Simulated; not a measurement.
U37+, 55 electrons, occupied as [Kr] 4d10 4f9. All-electron calculation, scalar-relativistic Kohn-Sham, PBE, spin-polarised, spherical densities, finite nucleus; open shells are filled with parallel spins first (spin-orbit coupling, left out, can overturn this in heavy ions); Fermi nuclear charge, rms radius 5.8571 fm. Program: a radial shooting solver on a logarithmic mesh with Libxc functionals.

Normalised radial functions P(r) = r R(r), r in bohr:

```
   r/bohr * 4d down, o 4f up (the largest magnitude, 1.9, reaches the edge; | marks zero, & curves that meet)
0.0006953                             &
0.0008839                             &
 0.001124                             &
  0.00144                             &
 0.001831                             &
 0.002327                             &
 0.002958                             &
 0.003761                             &
 0.004781                             &
 0.006127                             &
 0.007788                             &
 0.009901                             &
  0.01259                             o*
    0.016                             o*
  0.02034                             o *
  0.02607                             o  *
  0.03314                             o     *
  0.04212                             |o      *
  0.05355                             | o         *
  0.06808                             |  o           *
  0.08654                             |     o          *
     0.11                             |         o    *
    0.141                             |      *       o
   0.1792                       *     |                    o
   0.2278          *                  |                         o
   0.2896  *                          |                         o
   0.3682   *                         |                      o
   0.4681           *                 |               o
   0.5998                     *       |       o
   0.7625                          *  |  o
   0.9694                             *o
```

4d down: eigenvalue -1934.8 eV, 1 radial node at r = 0.162 bohr, <r> = 0.338 bohr, 90 % of the charge inside 0.496 bohr. 4f up: eigenvalue -1597.9 eV, 0 radial nodes, <r> = 0.320 bohr, 90 % of the charge inside 0.484 bohr.

The calculation behind this took 0.27 s of wall time on one thread (processor not recorded).
